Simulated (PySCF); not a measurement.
PySCF job for B(H)3(SMe2) (C₂H₉BS), SMILES [BH3]<-S(C)C (connectivity only; charge and spin as stated), neutral, multiplicity 1, HF/def2-TZVP. Geometry: PBE0-D3(BJ)/def2-SVP. The isomer is the one that the SMILES or the coordinates give; other isomers of the formula were not compared. The values are those of a single conformer.

```python
import numpy as np
from pyscf import gto, scf, dft, lo
from pyscf.data import radii
from pyscf.prop.polarizability import rks as pol

mol = gto.M(
    atom='''
    B     1.78398878   -0.30688121   -0.00000005
    H     2.28889003    0.13116942   -1.02161504
    H     1.57102235   -1.51142722   -0.00000004
    H     2.28889009    0.13116942    1.02161490
    C    -0.81292276   -0.26161756   -1.38199057
    S     0.02891747    0.52345043   -0.00000000
    C    -0.81292267   -0.26161756    1.38199062
    H    -0.70546753   -1.35291196   -1.30732423
    H    -1.87017955    0.03612534   -1.39973224
    H    -0.31252974    0.09063574   -2.29344230
    H    -0.70546746   -1.35291196    1.30732428
    H    -0.31252959    0.09063575    2.29344231
    H    -1.87017945    0.03612535    1.39973236
    ''',
    basis='def2-TZVP',
    charge=0,
    spin=0,
    symmetry=True,
    max_memory=1600,
    verbose=4,
)
mf = scf.RHF(mol).density_fit(auxbasis='def2-universal-jkfit')
mf.conv_tol = 1e-10
mf.max_cycle = 100
mf.kernel()
mf.analyze()

# [left out here: the lines that compute and print the populations, bond orders and multipoles]
```

Log of the run:

```
PySCF version 2.14.0

[INPUT] verbose = 4
[INPUT] num. atoms = 13
[INPUT] num. electrons = 42
[INPUT] charge = 0
[INPUT] spin (= nelec alpha-beta = 2S) = 0
[INPUT] symmetry True subgroup None
[INPUT] Mole.unit = angstrom
[INPUT] Symbol           X                Y                Z      unit          X                Y                Z       unit  Magmom
[INPUT]  1 B      1.783988780000  -0.306881210000  -0.000000050000 AA    3.371250203497  -0.579921439675  -0.000000094486 Bohr   0.0
[INPUT]  2 H      2.288890030000   0.131169420000  -1.021615040000 AA    4.325375285948   0.247874279718  -1.930572630337 Bohr   0.0
[INPUT]  3 H      1.571022350000  -1.511427220000  -0.000000040000 AA    2.968801977071  -2.856183503013  -0.000000075589 Bohr   0.0
[INPUT]  4 H      2.288890090000   0.131169420000   1.021614900000 AA    4.325375399331   0.247874279718   1.930572365775 Bohr   0.0
[INPUT]  5 C     -0.812922760000  -0.261617560000  -1.381990570000 AA   -1.536201376826  -0.494385537777  -2.611583684032 Bohr   0.0
[INPUT]  6 S      0.028917470000   0.523450430000   0.000000000000 AA    0.054646098515   0.989177952486   0.000000000000 Bohr   0.0
[INPUT]  7 C     -0.812922670000  -0.261617560000   1.381990620000 AA   -1.536201206750  -0.494385537777   2.611583778518 Bohr   0.0
[INPUT]  8 H     -0.705467530000  -1.352911960000  -1.307324230000 AA   -1.333140421473  -2.556633075049  -2.470484750708 Bohr   0.0
[INPUT]  9 H     -1.870179550000   0.036125340000  -1.399732240000 AA   -3.534127153262   0.068266998757  -2.645110581324 Bohr   0.0
[INPUT] 10 H     -0.312529740000   0.090635740000  -2.293442300000 AA   -0.590595614382   0.171276725697  -4.333977829493 Bohr   0.0
[INPUT] 11 H     -0.705467460000  -1.352911960000   1.307324280000 AA   -1.333140289193  -2.556633075049   2.470484845194 Bohr   0.0
[INPUT] 12 H     -0.312529590000   0.090635750000   2.293442310000 AA   -0.590595330923   0.171276744595   4.333977848390 Bohr   0.0
[INPUT] 13 H     -1.870179450000   0.036125350000   1.399732360000 AA   -3.534126964290   0.068267017654   2.645110808091 Bohr   0.0

nuclear repulsion = 174.22344644208
point group symmetry = Cs
symmetry origin: [-4.49934730e-10 -4.49934777e-10  2.24967397e-09]
symmetry axis x: [1.00000000e+00 2.04585111e-09 2.21519734e-08]
symmetry axis y: [ 2.04585110e-09 -1.00000000e+00  4.76338585e-10]
symmetry axis z: [-2.21519734e-08  4.76338443e-10  1.00000000e+00]
num. orbitals of irrep A' = 106
num. orbitals of irrep A" = 78
number of shells = 82
number of NR pGTOs = 273
number of NR cGTOs = 184
basis = def2-TZVP
ecp = {}


[settings echo left out]
init E= -503.531464727762
HOMO (A') = -0.292803639981742  LUMO (A") = 0.0763961925746912  gap/eV = 10.04644
cycle= 1 E= -503.146804719079  delta_E= 0.385  |g|= 0.408  |ddm|= 2.27
HOMO (A') = -0.393498397035696  LUMO (A') = 0.101819630155397  gap/eV = 13.47829
cycle= 2 E= -503.204632307955  delta_E= -0.0578  |g|= 0.174  |ddm|= 0.428
HOMO (A') = -0.393322146040141  LUMO (A') = 0.123113345216147  gap/eV = 14.05293
cycle= 3 E= -503.212899545026  delta_E= -0.00827  |g|= 0.0497  |ddm|= 0.136
HOMO (A') = -0.396536403791345  LUMO (A') = 0.123873733728495  gap/eV = 14.16108
cycle= 4 E= -503.214031106516  delta_E= -0.00113  |g|= 0.00825  |ddm|= 0.0602
HOMO (A') = -0.398080635223113  LUMO (A') = 0.123728278012347  gap/eV = 14.19914
cycle= 5 E= -503.214072438914  delta_E= -4.13e-05  |g|= 0.00272  |ddm|= 0.0143
HOMO (A') = -0.397906366650506  LUMO (A') = 0.123672634788136  gap/eV = 14.19289
cycle= 6 E= -503.214077269411  delta_E= -4.83e-06  |g|= 0.000899  |ddm|= 0.00459
HOMO (A') = -0.398128982837878  LUMO (A') = 0.123703850797586  gap/eV = 14.19979
cycle= 7 E= -503.214077771615  delta_E= -5.02e-07  |g|= 0.000182  |ddm|= 0.00173
HOMO (A') = -0.398130993703496  LUMO (A') = 0.123708236582686  gap/eV = 14.19997
cycle= 8 E= -503.214077797352  delta_E= -2.57e-08  |g|= 4.4e-05  |ddm|= 0.000379
HOMO (A') = -0.39813738362913  LUMO (A') = 0.123707350415955  gap/eV = 14.20012
cycle= 9 E= -503.214077798575  delta_E= -1.22e-09  |g|= 1.04e-05  |ddm|= 0.000106
HOMO (A') = -0.398137974430302  LUMO (A') = 0.123707970349844  gap/eV = 14.20015
cycle= 10 E= -503.214077798672  delta_E= -9.69e-11  |g|= 2.34e-06  |ddm|= 3.96e-05
HOMO (A') = -0.398137986574383  LUMO (A') = 0.123707928320307  gap/eV = 14.20015
Extra cycle  E= -503.214077798675  delta_E= -2.73e-12  |g|= 9.18e-07  |ddm|= 5.4e-06
converged SCF energy = -503.214077798675
**** SCF Summaries ****
Total Energy =                        -503.214077798674964
Nuclear Repulsion Energy =             174.223446442080274
One-electron Energy =                -1035.828173343453045
Two-electron Energy =                  358.390649102697751
Two-electron Coulomb Energy =          400.899049849100891
DFT Exchange-Correlation Energy =      -42.508400746403140
HOMO-LUMO gap [eV] =                    14.200150633159492
Wave-function symmetry = A'
occupancy for each irrep:     A'   A"
                              14    7
**** MO energy ****
[...]
pop of  0 B 4dxy          0.00040
pop of  0 B 4dyz          0.00016
pop of  0 B 4dz^2         0.00009
pop of  0 B 4dxz          0.00072
pop of  0 B 4dx2-y2       0.00041
pop of  0 B 4f-3          0.00087
pop of  0 B 4f-2          0.00016
pop of  0 B 4f-1          0.00033
pop of  0 B 4f+0          0.00004
pop of  0 B 4f+1          0.00095
pop of  0 B 4f+2          0.00002
pop of  0 B 4f+3          0.00012
pop of  1 H 1s            1.03555
pop of  1 H 2s            0.00180
pop of  1 H 3s            0.00034
pop of  1 H 2px           0.00049
pop of  1 H 2py           0.00014
pop of  1 H 2pz           0.00081
pop of  2 H 1s            1.05114
pop of  2 H 2s            0.00182
pop of  2 H 3s            0.00043
pop of  2 H 2px           0.00001
pop of  2 H 2py           0.00138
pop of  2 H 2pz           0.00004
pop of  3 H 1s            1.03555
pop of  3 H 2s            0.00180
pop of  3 H 3s            0.00034
pop of  3 H 2px           0.00049
pop of  3 H 2py           0.00014
pop of  3 H 2pz           0.00081
pop of  4 C 1s            1.99999
pop of  4 C 2s            1.07123
pop of  4 C 3s            0.00237
pop of  4 C 4s            0.00231
pop of  4 C 5s            0.00006
pop of  4 C 2px           1.10115
pop of  4 C 2py           1.11093
pop of  4 C 2pz           1.05042
pop of  4 C 3px           0.00244
pop of  4 C 3py           0.00208
pop of  4 C 3pz           0.00230
pop of  4 C 4px           0.00093
pop of  4 C 4py           0.00126
pop of  4 C 4pz           0.00103
pop of  4 C 3dxy          0.00199
pop of  4 C 3dyz          0.00281
pop of  4 C 3dz^2         0.00184
pop of  4 C 3dxz          0.00291
pop of  4 C 3dx2-y2       0.00231
pop of  4 C 4dxy          0.00006
pop of  4 C 4dyz          0.00008
pop of  4 C 4dz^2         0.00039
pop of  4 C 4dxz          0.00017
pop of  4 C 4dx2-y2       0.00038
pop of  4 C 4f-3          0.00083
pop of  4 C 4f-2          0.00011
pop of  4 C 4f-1          0.00072
pop of  4 C 4f+0          0.00007
pop of  4 C 4f+1          0.00102
pop of  4 C 4f+2          0.00005
pop of  4 C 4f+3          0.00029
pop of  5 S 1s            2.00000
pop of  5 S 2s            1.99995
pop of  5 S 3s            1.55182
pop of  5 S 4s            0.00195
pop of  5 S 5s            0.00008
pop of  5 S 2px           1.99998
pop of  5 S 2py           1.99999
pop of  5 S 2pz           1.99997
pop of  5 S 3px           1.23435
pop of  5 S 3py           1.65423
pop of  5 S 3pz           0.94007
pop of  5 S 4px           0.00652
pop of  5 S 4py           0.00291
pop of  5 S 4pz           0.00736
pop of  5 S 5px           0.00042
pop of  5 S 5py           0.00026
pop of  5 S 5pz           0.00095
pop of  5 S 6px           0.00026
pop of  5 S 6py           0.00015
pop of  5 S 6pz           0.00012
pop of  5 S 3dxy          0.01038
pop of  5 S 3dyz          0.01020
pop of  5 S 3dz^2         0.00618
pop of  5 S 3dxz          0.01153
pop of  5 S 3dx2-y2       0.00323
pop of  5 S 4dxy          0.00033
pop of  5 S 4dyz          0.00070
pop of  5 S 4dz^2         0.00079
pop of  5 S 4dxz          0.00144
pop of  5 S 4dx2-y2       0.00022
pop of  5 S 4f-3          0.00051
pop of  5 S 4f-2          0.00004
pop of  5 S 4f-1          0.00039
pop of  5 S 4f+0          0.00012
pop of  5 S 4f+1          0.00063
pop of  5 S 4f+2          0.00014
pop of  5 S 4f+3          0.00021
pop of  6 C 1s            1.99999
pop of  6 C 2s            1.07123
pop of  6 C 3s            0.00237
pop of  6 C 4s            0.00231
pop of  6 C 5s            0.00006
pop of  6 C 2px           1.10115
pop of  6 C 2py           1.11093
pop of  6 C 2pz           1.05042
pop of  6 C 3px           0.00244
pop of  6 C 3py           0.00208
pop of  6 C 3pz           0.00230
pop of  6 C 4px           0.00093
pop of  6 C 4py           0.00126
pop of  6 C 4pz           0.00103
pop of  6 C 3dxy          0.00199
pop of  6 C 3dyz          0.00281
pop of  6 C 3dz^2         0.00184
pop of  6 C 3dxz          0.00291
pop of  6 C 3dx2-y2       0.00231
pop of  6 C 4dxy          0.00006
pop of  6 C 4dyz          0.00008
pop of  6 C 4dz^2         0.00039
pop of  6 C 4dxz          0.00017
pop of  6 C 4dx2-y2       0.00038
pop of  6 C 4f-3          0.00083
pop of  6 C 4f-2          0.00011
pop of  6 C 4f-1          0.00072
pop of  6 C 4f+0          0.00007
pop of  6 C 4f+1          0.00102
pop of  6 C 4f+2          0.00005
pop of  6 C 4f+3          0.00029
pop of  7 H 1s            0.87078
pop of  7 H 2s            0.00495
pop of  7 H 3s            0.00236
pop of  7 H 2px           0.00005
pop of  7 H 2py           0.00138
pop of  7 H 2pz           0.00003
pop of  8 H 1s            0.87653
pop of  8 H 2s            0.00497
pop of  8 H 3s            0.00207
pop of  8 H 2px           0.00129
pop of  8 H 2py           0.00009
pop of  8 H 2pz           0.00004
pop of  9 H 1s            0.85859
pop of  9 H 2s            0.00521
pop of  9 H 3s            0.00224
pop of  9 H 2px           0.00026
pop of  9 H 2py           0.00009
pop of  9 H 2pz           0.00107
pop of  10 H 1s           0.87078
pop of  10 H 2s           0.00495
pop of  10 H 3s           0.00236
pop of  10 H 2px          0.00005
pop of  10 H 2py          0.00138
pop of  10 H 2pz          0.00003
pop of  11 H 1s           0.85859
pop of  11 H 2s           0.00521
pop of  11 H 3s           0.00224
pop of  11 H 2px          0.00026
pop of  11 H 2py          0.00009
pop of  11 H 2pz          0.00107
pop of  12 H 1s           0.87653
pop of  12 H 2s           0.00497
pop of  12 H 3s           0.00207
pop of  12 H 2px          0.00129
pop of  12 H 2py          0.00009
pop of  12 H 2pz          0.00004
 [note: PySCF takes these on meta-Lowdin orbitals]
 ** Mulliken atomic charges  **
charge of    0B =     -0.42540
charge of    1H =     -0.03913
charge of    2H =     -0.05482
charge of    3H =     -0.03913
charge of    4C =     -0.36454
charge of    5S =      0.55160
charge of    6C =     -0.36454
charge of    7H =      0.12044
charge of    8H =      0.11501
charge of    9H =      0.13254
charge of   10H =      0.12044
charge of   11H =      0.13254
charge of   12H =      0.11501
Dipole moment(X, Y, Z, Debye): -4.92143,  0.10158,  0.00000
Mulliken charges [-0.2877 -0.0474 -0.0562 -0.0474 -0.3327  0.2453 -0.3327  0.1431  0.1352
  0.1511  0.1431  0.1511  0.1352] spin [0. 0. 0. 0. 0. 0. 0. 0. 0. 0. 0. 0. 0.]
lowdin charges [-0.874   0.0309  0.0244  0.0309 -0.424   0.9426 -0.424   0.1162  0.1084
  0.122   0.1162  0.122   0.1084] spin [0. 0. 0. 0. 0. 0. 0. 0. 0. 0. 0. 0. 0.]
meta_lowdin charges [-0.4254 -0.0391 -0.0548 -0.0391 -0.3645  0.5516 -0.3645  0.1204  0.115
  0.1325  0.1204  0.1325  0.115 ] spin [0. 0. 0. 0. 0. 0. 0. 0. 0. 0. 0. 0. 0.]
IAO charges [-0.4167 -0.0429 -0.0597 -0.0429 -0.4721  0.5973 -0.4721  0.1486  0.1442
  0.1618  0.1486  0.1618  0.1442] spin [0. 0. 0. 0. 0. 0. 0. 0. 0. 0. 0. 0. 0.]
bond order B1-H2: Mayer 0.981, Wiberg (Lowdin) 0.936
bond order B1-H3: Mayer 0.996, Wiberg (Lowdin) 0.939
bond order B1-H4: Mayer 0.981, Wiberg (Lowdin) 0.936
bond order B1-C5: Mayer -0.011, Wiberg (Lowdin) 0.127
bond order B1-S6: Mayer 0.750, Wiberg (Lowdin) 1.202
bond order C5-S6: Mayer 0.980, Wiberg (Lowdin) 1.284
bond order B1-C7: Mayer -0.011, Wiberg (Lowdin) 0.127
bond order C5-C7: Mayer -0.006, Wiberg (Lowdin) 0.114
bond order S6-C7: Mayer 0.980, Wiberg (Lowdin) 1.284
bond order C5-H8: Mayer 0.967, Wiberg (Lowdin) 0.929
bond order C5-H9: Mayer 0.964, Wiberg (Lowdin) 0.939
bond order C5-H10: Mayer 0.965, Wiberg (Lowdin) 0.928
bond order C7-H11: Mayer 0.967, Wiberg (Lowdin) 0.929
bond order C7-H12: Mayer 0.965, Wiberg (Lowdin) 0.928
bond order C7-H13: Mayer 0.964, Wiberg (Lowdin) 0.939
dipole / D [-4.9214  0.1016  0.    ] traceless quadrupole (Buckingham) / D A [[-7.314   2.685   0.    ]
 [ 2.685  -0.4495 -0.    ]
 [ 0.     -0.      7.7636]]
ESP charges [-0.2666 -0.0368 -0.0572 -0.0368 -0.704   0.2612 -0.704   0.2597  0.2463
  0.266   0.2597  0.266   0.2463]
Isotropic polarizability 60.8939780726
Polarizability anisotropy 13.3859735418
```

The calculation finished and met its thresholds.
